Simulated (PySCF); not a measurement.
# Static response to an electric field

Species: Ga(NCMe)Et3, C8H18GaN.
Geometry (PBE0-D3(BJ)/def2-SVP, Å), atoms numbered from 1 in this order:
```
atom  x, y, z in Å
Ga1    0.011   -0.018   -0.945
N2    -0.023    0.029    1.247
C3    -0.045    0.055    2.399
C4    -0.070    0.086    3.846
H5     0.580    0.894    4.214
H6     0.290   -0.873    4.246
H7    -1.096    0.261    4.199
C8     1.977    0.253   -1.178
C9     2.844   -0.877   -0.634
H10    2.263    1.215   -0.717
H11    2.164    0.385   -2.260
H12    3.925   -0.709   -0.791
H13    2.700   -1.014    0.452
H14    2.598   -1.843   -1.104
C15   -1.210    1.537   -1.244
C16   -0.682    2.871   -0.727
H17   -2.193    1.311   -0.796
H18   -1.397    1.603   -2.332
H19   -1.372    3.713   -0.913
H20   -0.501    2.844    0.362
H21    0.281    3.138   -1.194
C22   -0.723   -1.866   -1.149
C23   -2.142   -2.048   -0.621
H24   -0.035   -2.577   -0.658
H25   -0.686   -2.124   -2.223
H26   -2.518   -3.081   -0.733
H27   -2.215   -1.797    0.451
H28   -2.857   -1.390   -1.143
```

Level: PBE0/def2-SVPD (PySCF), static field, nuclei fixed, core orbitals frozen in the response. The polarisability tensor in these axes (au):

```
x   132.83  -0.10  -0.46
y    -0.10 133.00   0.16
z    -0.46   0.16 142.37
```

Task: Give the principal values, the mean and the anisotropy Δα = √{½[(α1 − α2)² + (α2 − α3)² + (α1 − α3)²]}.

Result: Principal values 132.77, 133.04 and 142.40 au; mean 136.07 au = 20.16 Å³ = 22.43 × 10⁻⁴⁰ C²·m²/J; Δα = 9.50 au (7 % of the mean).

Task: What is the dipole moment, and where does it point?

Result: (-0.11, 0.16, 6.72) D, 6.73 D in size, pointing from the negative to the positive side. Measured along this direction, the outermost atoms are H11, H18 and H25 at the negative end and H5, H7 and H6 at the positive end.

Task: Traceless (Buckingham) quadrupole moment about the centre of nuclear charge: eigenvalues?

Result: -15.89, -15.81, 31.70 D·Å. The values depend on the origin, since the dipole doesn't vanish. The electronic extent ⟨r²⟩ about the same centre is 2439 bohr², a root-mean-square distance of 2.56 Å for the 104 electrons.

Task: Rayleigh depolarisation ratio (linearly polarised light, static tensor)?

Result: ρ = 3Δα²/(45ᾱ² + 4Δα²) = 270.6/(833160 + 360.8) = 0.000325.

Task: Sum over states: ᾱ = Σ f/ω², ω in Eh. What share falls to these 15 lowest TDDFT singlets (eV, f)? 4.71, 0.0002; 4.73, 0.0080; 4.73, 0.0079; 4.84, 0.0789; 5.12, 0.0009; 5.12, 0.0010; 5.89, 0.0184; 5.89, 0.0187; 6.41, 0.0000; 6.47, 0.0240; 6.47, 0.0242; 6.51, 0.0018; 6.66, 0.0078; 6.67, 0.0072; 7.00, 0.0053.

Result: They add up to 5.08 au, 3.7 % of the 136.07 au; the largest single term is 2.49 au, from the state at 4.84 eV. Terms in order: 0.01, 0.27, 0.26, 2.49, 0.03, 0.03, 0.39, 0.40, 0.00, 0.43, 0.43, 0.03, 0.13, 0.12, 0.08 au. Higher excitations give the rest. The strengths listed sum to 0.204.

Task: Estimate the molar refractivity from the static electronic polarisability.

Result: Lorentz–Lorenz: R = (4π/3)N_A α = 2.5225 cm³/(mol·Å³) × 20.16 Å³ = 50.9 cm³/mol, in the limit of long wavelengths.

Task: Refractivity n − 1 of an ideal gas of it at 298.15 K and 1 atm, from the electronic α?

Result: N = p/kT = 2.4615 × 10¹⁹ cm⁻³, so n − 1 = 2π × N × 20.16 × 10⁻²⁴ cm³ = 3118 × 10⁻⁶ at long wavelengths.

The structure is a single PBE0-D3(BJ)/def2-SVP conformer in the gas phase; no vibrational or solvent corrections. The calculation is non-relativistic, for gallium too.

The run behind these numbers computed excited states as well. The run took 85 s wall, 3.1 min CPU (grids of density and orbitals included) on Intel Xeon 6975P-C, 2 threads (shared host), and the process peaked at 2.5 GiB of memory.
